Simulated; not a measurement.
C2H8B2O can be A, `BCB(C)O`, or B, `BCC(B)O`.

Calculated with an electronic-structure code (gas phase, PBE0-D4/def2-TZVP geometries, no zero-point term in ΔE). CCSD(T)/CBS adds triple-zeta CCSD(T) − MP2 to the extrapolated MP2 energy (def2 sets, frozen cores). Functionals use def2-TZVPP. B3LYP here is the variant with VWN-RPA as its local correlation; programs differ in this. One conformer a species, not always the lowest.

A:

```xyz
13

B     0.754    0.117   -1.723
C    -0.375   -0.550   -0.918
B    -0.001   -0.261    0.611
C    -0.697    0.871    1.435
O     0.954   -1.006    1.231
H     0.675    1.260   -2.074
H     1.775   -0.473   -1.947
H    -0.394   -1.637   -1.049
H    -1.359   -0.117   -1.112
H    -0.244    1.024    2.415
H    -1.755    0.628    1.581
H    -0.685    1.818    0.885
H     1.352   -1.673    0.665
```

B:

```xyz
13

B    -1.8472   -0.4206    0.2841
C    -0.3162   -0.4200    0.5333
C     0.5162    0.6229   -0.2656
B     1.9528    0.1393    0.0518
O     0.2137    0.5787   -1.6442
H    -2.3589    0.2120   -0.5991
H    -2.5580   -1.0890    0.9767
H    -0.0156   -1.4455    0.2414
H    -0.1126   -0.3775    1.6105
H     0.2930    1.6139    0.1550
H     2.5385   -0.5569   -0.7230
H     2.4170    0.3700    1.1305
H    -0.7227    0.7726   -1.7513
```

Q: Which is lower in electronic energy at CCSD(T)/CBS, and by how much? (Estimate.)

A: The calculation gave: A, by 309.6 kJ/mol.

Q: Give E(B) − E(A) in kJ/mol with ωB97M-V, r2SCAN-D4, CCSD/def2-TZVPP, B3LYP, B3LYP-D4, PBE-D4, MP2/def2-TZVPP. (Best estimate.)

A: Computed: ωB97M-V 311.0, r2SCAN-D4 317.3, CCSD/def2-TZVPP 308.7, B3LYP 310.2, B3LYP-D4 309.4, PBE-D4 310.1, MP2/def2-TZVPP 316.9. None reverses the order clearly.

Largest T1 diagnostic: 0.012.

In def2-TZVPP, CCSD(T) changes the Hartree–Fock value by +8.6 kJ/mol (the triples alone add +1.0 kJ/mol) and MP2 changes it by +15.9 kJ/mol.

Wall-clock times of runs on species here (13 atoms): PBE-D4/def2-TZVPP single point (2 runs), 2.1 to 2.6 s each; B3LYP-D4/def2-TZVPP single point (2 runs), 3.6 to 4.6 s each; r2SCAN-D4/def2-TZVPP single point (2 runs), 3.7 to 4.7 s each; wB97M-V/def2-TZVPP single point (2 runs), 8 to 11 s each; PBE0-D4/def2-TZVP relaxation (2 runs), 81 s to 1.8 min each; PBE0-D4/def2-TZVP vibrational analysis, 2.8 min. They ran on 4 threads of Arm Neoverse V1 or Arm Neoverse V2. The hosts were shared with other jobs. The program was a development build.
